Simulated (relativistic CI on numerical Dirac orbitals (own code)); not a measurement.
## Line list: Electric-dipole lines, Th LIX

Method of calculation: Dirac-Coulomb-Breit CI, separate exchange-only KLI orbitals for each configuration, a model potential for QED, unscaled Slater integrals (own radial code, finite nucleus).

Configurations in the expansion (outside the closed core [Ar] 3d10): 4s2.4p2, 4s.4p3, 4s2.4p.4d, 4p4, 4s2.4d2, 4s2.4p.4f, 4s.4p2.4d, 4s2.4f2, 4s.4p2.4f, 4p2.4d2, 4s2.4d.4f, 4p3.4d, 4s.4p.4d2, 4p2.4f2, 4p3.4f, 4s.4p.4d.4f. Levels of other configurations are missing.

```csv
λ vac (nm),Lower,Upper,A (s⁻¹),log gf,S velocity/length
2.3990,4s2.4p.4d 3F°_2 [6],4s2.4d2 3F_2 [72],4.78e+12,0.31,1.00
2.4372,4s.4p2.4d 3D_2 [13],4s.4p.4d2 3D°_2 [104],8.02e+12,0.55,0.94
2.4415,4s2.4p2 3P_0 [1],4s2.4p.4d 3D°_1 [7],7.29e+12,0.29,1.01
2.4472,4s.4p3 3D°_1 [5],4s.4p2.4d 3F_2 [52],4.20e+12,0.28,1.01
2.4491,4s2.4p2 3P_1 [2],4s2.4p.4d 3P°_1 [25],4.81e+12,0.11,1.01
2.4609,4s2.4p2 3P_1 [2],4s2.4p.4d 3D°_2 [22],2.63e+12,0.08,1.01
2.4650,4s.4p3 3P°_2 [4],4s.4p2.4d 3D_2 [44],5.51e+12,0.40,1.01
2.4700,4s.4p3 3D°_1 [5],4s.4p2.4d 3D_1 [49],6.46e+12,0.25,1.01
2.4765,4s.4p3 3P°_2 [4],4s.4p2.4d 3D_3 [42],4.19e+12,0.43,1.01
2.4792,4s2.4p2 1D_2 [3],4s2.4p.4d 3F°_3 [23],4.48e+12,0.46,1.01
2.4825,4s.4p3 3D°_3 [15],4s.4p2.4d 3F_4 [121],3.54e+12,0.47,1.01
2.4868,4s2.4p.4f 3G_3 [26],4s2.4d.4f 3H°_4 [186],5.18e+12,0.64,1.04
2.4891,4s2.4p2 1D_2 [3],4s2.4p.4d 3D°_2 [22],3.86e+12,0.25,1.01
2.5061,4s2.4p.4d 3F°_3 [10],4s2.4d2 1G_4 [75],3.71e+12,0.50,1.02
2.5301,4s2.4p.4d 3D°_1 [7],4s2.4d2 3F_2 [72],6.17e+12,0.47,1.02
2.8452,4s2.4p.4d 3F°_2 [6],4s.4p2.4d 3G_3 [46],3.23e+12,0.44,1.03
2.8674,4s2.4p2 1D_2 [3],4s.4p3 1D°_2 [20],3.29e+12,0.31,1.00
2.8835,4s2.4p.4d 3D°_1 [7],4s.4p2.4d 3F_2 [52],3.54e+12,0.34,1.02
2.9287,4s2.4p.4d 3P°_2 [9],4s.4p2.4d 3D_3 [63],2.74e+12,0.39,1.02
4.2771,4s2.4p2 3P_2 [8],4s2.4p.4d 3D°_3 [32],1.61e+12,0.49,1.01
```

Terms are leading LS components. Brackets give the number of a level in order of energy, since labels repeat. The list gives strong lines, with weight on those to low levels, among the lowest 200 of 878 levels, so that lines to higher ones, which can be the strongest, are missing. Levels whose partners in the same complex of configurations lie outside the list can be far off, and so can their lines. Rates are taken at the computed energies, electric ones in the length gauge. A velocity-to-length ratio far from 1 marks an uncertain rate.

At this charge energies of transitions that change n are usually good to better than 1 %, and those within a shell (Δn = 0) to a few per cent.

(1) From the table, what is the radiative lifetime of 4s2.4d2 3F_2?

Answers

(1) The listed rates from this level add up to about 1.10e+13 s⁻¹, 99 % of its decay; with all channels τ = 9.04e-14 s.

LS names give the leading component of a level, which can be under half, so a name can repeat, a term be missing and a line seem to break the LS rules.

Run time: the calculation behind this took 1.5 s on one thread (processor not recorded).
